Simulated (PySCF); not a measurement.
Work out the structure from these simulated measurements.

Elements present: B, C, H and N. Monoisotopic mass: 73.1063 u.

- Rotational structure: rotational constants A, B, C: 3.919, 3.918, 3.837 GHz [PBE0-D3(BJ)/def2-SVP]
- Triplet: lowest triplet excitation (Tamm–Dancoff): 6.65 eV [TDA wB97X-D/def2-SVPD]
- XPS: B1s 193.9, C1s 289.0 (×3), N1s 407.7 eV [ΔSCF SCAN, pcX-2 on the ionised atom, pcseg-1 elsewhere, spin-free X2C]
- 1H NMR: chemical shifts (computed TMS as zero) by class: 2.03 (3 H), -0.30 (9 H) ppm [GIAO KT2/pcSseg-1]
- Dipole: 4.65 D [wB97X-D/def2-SVPD]
- 13C NMR: chemical shifts (computed TMS as zero) by class: 9.9 (3 C) ppm [GIAO KT2/pcSseg-1]

Electronic properties: PySCF, gas phase, density fitting. Levels stand in brackets. Geometry: PBE0-D3(BJ)/def2-SVP; no solvent, vibrations or thermal averaging. Each NMR value is the plain mean over a class of atoms that symmetry, rotation or inversion makes alike.

Problem. Which formula fits the mass and the elements?

Solution. C3H12BN (calculated 73.1063). No other formula that holds each of these elements comes within 0.0003 u with a fitting electron parity and a possible valence count.

Problem. What is the compound? Reason from the data.

Solution. 3 carbons fall into 1 class: carbon bonded to B and 3 H (9.9 ppm, 3 C). Hydrogen classes from least to most shielded: 3 H on a nitrogen bonded to B and 3 H (2.03 ppm), 9 H on 3 like atoms (carbon bonded to B and 3 H) (-0.30 ppm, a mean of values up to 0.7 ppm apart in this geometry). The core levels belong to: B1s 193.9 eV, boron bonded to 3 C and N; C1s 289.0 eV, carbon bonded to B and 3 H; N1s 407.7 eV, nitrogen bonded to B and 3 H. By its constants the optimised geometry is a nearly spherical top. Structure: B(NH3)Me3, `CB(C)(C)<-N`. Computed isomers that give other values at the same levels: `CC(C)[BH2-][NH3+]` (rotational constant A: 7.145 GHz; this holds for the one conformer computed); `[BH3-][NH2+]CCC` (rotational constant A: 11.521 GHz; this holds for the one conformer computed); `C[BH2-][NH2+]CC` (rotational constant A: 15.675 GHz; this holds for the one conformer computed). The assignments are read from this structure; whether some other isomer fits the data as well wasn't checked.

Run times: 7 timed runs behind this (inputs of 17 atoms) needed 36 to 94 s of wall time each (median 83 s), on one thread of Intel Xeon at 2.5 GHz (where recorded). For example: KT2/pcSseg-1 NMR shielding, 59 s; PBE0-D3(BJ)/def2-SVP geometry optimisation (4 runs), 36 to 94 s each; TDDFT wB97X-D/def2-SVPD, 90 s. This isn't a like-for-like benchmark. Some hosts were shared with other jobs.
